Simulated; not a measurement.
Start from `C=C(C)BC` and change one element to get `C=[C](C)[AlH][CH3]`.

PBE0-D4/def2-TZVP geometries, multiplicity 1. Each molecule was computed in one conformer, which needn't be the lowest.

```
                                          property  `C=C(C)BC`
                 LUMO energy (PBE/def2-TZVPP) / eV       -2.46
                HOMO energy (PBE0/def2-TZVPP) / eV       -7.72
             LUMO energy (ωB97M-V/def2-TZVPP) / eV        0.54
size of the dipole moment (ωB97M-V/def2-TZVPP) / D        0.64
             HOMO energy (ωB97M-V/def2-TZVPP) / eV       -9.92
               HOMO–LUMO gap (PBE/def2-TZVPP) / eV        4.22
```

Question: Give the same properties after the change, and the shifts. (An estimate is asked.)

Answer: the program gave:
```json
{"property": "LUMO energy (PBE/def2-TZVPP) / eV", "`C=[C](C)[AlH][CH3]`": "-1.98", "shift": "0.48"}
{"property": "HOMO energy (PBE0/def2-TZVPP) / eV", "`C=[C](C)[AlH][CH3]`": "-7.49", "shift": "0.23"}
{"property": "LUMO energy (ωB97M-V/def2-TZVPP) / eV", "`C=[C](C)[AlH][CH3]`": "0.51", "shift": "-0.03"}
{"property": "size of the dipole moment (ωB97M-V/def2-TZVPP) / D", "`C=[C](C)[AlH][CH3]`": "0.86", "shift": "0.22"}
{"property": "HOMO energy (ωB97M-V/def2-TZVPP) / eV", "`C=[C](C)[AlH][CH3]`": "-9.72", "shift": "0.20"}
{"property": "HOMO–LUMO gap (PBE/def2-TZVPP) / eV", "`C=[C](C)[AlH][CH3]`": "4.29", "shift": "0.07"}
```

With PBE0 the HOMO rises by 0.23 eV and the LUMO rises by 0.32 eV, so the gap widens by about 0.09 eV. PBE moves the HOMO by 0.40 eV and ωB97M-V by 0.20 eV. Dipoles are sizes alone; their direction can turn.

Positive LUMOs are unbound, so they and the gaps depend on the basis.

Wall times of runs on species here (14 atoms): PBE0-D4/def2-TZVPP single point (2 runs), 2.5 to 2.6 s each; wB97M-V/def2-TZVPP single point (2 runs), 11 s each; PBE0-D4/def2-TZVP relaxation (2 runs), 35 to 55 s each. They ran on 4 threads of Arm Neoverse V2. The hosts were shared, and the program was a development build.
